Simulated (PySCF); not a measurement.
**Partial charges of `C1=C[Se]CCC1`**

Compound: C5H8Se.
Cartesian coordinates in Å at the PBE0-D3(BJ)/def2-SVP level; atoms count from 1:
```xyz
14
C5H8Se angstrom
C      1.364   -0.662    0.051
C      1.705    0.509   -0.499
Se     0.560    1.971   -0.841
C     -1.018    1.225    0.038
C     -1.140   -0.274   -0.177
C     -0.015   -1.075    0.470
H      2.165   -1.393    0.209
H      2.740    0.706   -0.794
H     -0.963    1.474    1.109
H     -1.873    1.765   -0.393
H     -2.106   -0.611    0.235
H     -1.168   -0.483   -1.259
H     -0.098   -1.011    1.572
H     -0.154   -2.143    0.236
```

Density: PBE0/pcSseg-1 (PySCF); schemes: Mulliken, IAO, Hirshfeld and ESP-fitted. Isolated species at its PBE0-D3(BJ)/def2-SVP geometry (one conformer only). The calculation is non-relativistic, for selenium too.

Give the atomic charges in each scheme.

In e:

```csv
atom,environment,Mulliken,IAO,Hirshfeld,ESP-fitted
C1,alkene CH carbon,-0.162,-0.178,-0.066,-0.189
C2,alkene CH carbon,-0.218,-0.312,-0.097,-0.379
Se3,selenium bonded to 2 C,-0.006,+0.194,+0.046,-0.085
C4,sp3 carbon bound to selenium,-0.289,-0.368,-0.082,-0.202
C5,ring CH2 carbon,-0.225,-0.250,-0.069,-0.026
C6,allylic carbon,-0.186,-0.260,-0.069,+0.251
H7,vinylic hydrogen,+0.107,+0.147,+0.044,+0.105
H8,vinylic hydrogen,+0.133,+0.161,+0.047,+0.263
H9,methylene hydrogen,+0.155,+0.147,+0.037,+0.112
H10,methylene hydrogen,+0.155,+0.155,+0.045,+0.144
H11,methylene hydrogen,+0.130,+0.140,+0.044,+0.005
H12,methylene hydrogen,+0.138,+0.140,+0.035,+0.043
H13,methylene hydrogen,+0.135,+0.139,+0.040,-0.010
H14,methylene hydrogen,+0.134,+0.145,+0.045,-0.032
```

Mean size of the charges over all atoms: IAO 0.195 e, Mulliken 0.155 e, ESP-fitted 0.132 e, Hirshfeld 0.055 e. Each set sums to the total charge, 0, to within 0.001 e. The IAO scheme projects the occupied orbitals on a minimal set of polarised atomic orbitals and counts the electrons in each atom's part of it. The ESP scheme fits charges at the nuclei, held to the total charge, to the electrostatic potential on points at 1.4 to 2.0 times the van der Waals radii.

Lowest charge. The schemes don't all agree: Mulliken C4 (-0.289); IAO C4 (-0.368); Hirshfeld C2 (-0.097); ESP-fitted C2 (-0.379).

Highest charge. The schemes don't all agree: Mulliken H9 and H10 (+0.155); IAO Se3 (+0.194); Hirshfeld H8 (+0.047); ESP-fitted H8 (+0.263).

How closely do the schemes follow one another over all atoms?

Correlation coefficient and root-mean-square difference: IAO with Hirshfeld 0.99, 0.151 e; Mulliken with Hirshfeld 0.96, 0.113 e; Mulliken with IAO 0.96, 0.068 e; Mulliken with ESP-fitted 0.55, 0.161 e; Hirshfeld with ESP-fitted 0.54, 0.148 e; IAO with ESP-fitted 0.50, 0.192 e.

How many electrons does the Hirshfeld scheme count on C4?

Z − q = 6 − (-0.082) = 6.082.

Sum the charges by element, for elements with more than one atom.

```csv
element,atoms,Mulliken,IAO,Hirshfeld,ESP-fitted
C,5,-1.080,-1.368,-0.382,-0.545
H,8,+1.086,+1.174,+0.337,+0.630
```

The PBE0/pcSseg-1 NMR shielding run behind this (14 atoms in its input) took 24 s on one thread of Arm Neoverse V2, with a peak memory of 0.93 GiB. The host was shared with other jobs, which can slow a run.
